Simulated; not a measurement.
Reactions of C2H2ClFS, SMILES `FC(Cl)C=S`.

Calculated with an electronic-structure code (gas phase, PBE0-D4/def2-TZVP geometries, no zero-point term in ΔE). CBS: MP2 limit from def2 TZ/QZ plus the TZ coupled-cluster correction, frozen cores. This one scheme is used for every species. Functionals use def2-TZVPP. B3LYP here is the variant with VWN-RPA as its local correlation; programs differ in this. def2 core potentials past Kr. For Te outer-core shells are correlated without core-valence functions, which leaves a few kJ/mol of doubt a bond. Each species was taken in one conformer, which may not be the lowest.

```tsv
reaction	CCSD(T)/CBS(def2) (kcal/mol)
`FC(Cl)C=S` + `FC[SiH3]` → `F[C@@H]([SiH3])[C@@H](F)Cl` + `C=S`	1.4
`FC(Cl)C=S` + `[OH][AlH2]` → `[AlH2][O]C=S` + `FCCl`	2.2
`FC(Cl)C=S` + H₂Te → `FC(Cl)[TeH]` + `C=S`	8.0
`FC(Cl)C=S` + `C=CC` → `C=C(C)C=S` + `FCCl`	?
```

(1) Fill in the missing values. (Best estimate.)

Largest T1 diagnostic: 0.018, for `[AlH2][O]C=S`.

Answers

(1) The program gave: `FC(Cl)C=S` + `C=CC` → `C=C(C)C=S` + `FCCl`: -8.1 kcal/mol.

Wall-clock times of runs on species here: PBE0-D4/def2-TZVP vibrational analysis (10 runs), 1.5 s to 2.5 min each. They ran on 2 to 4 threads of various AMD EPYC and Arm Neoverse processors (where recorded). Some shared hosts; development build.
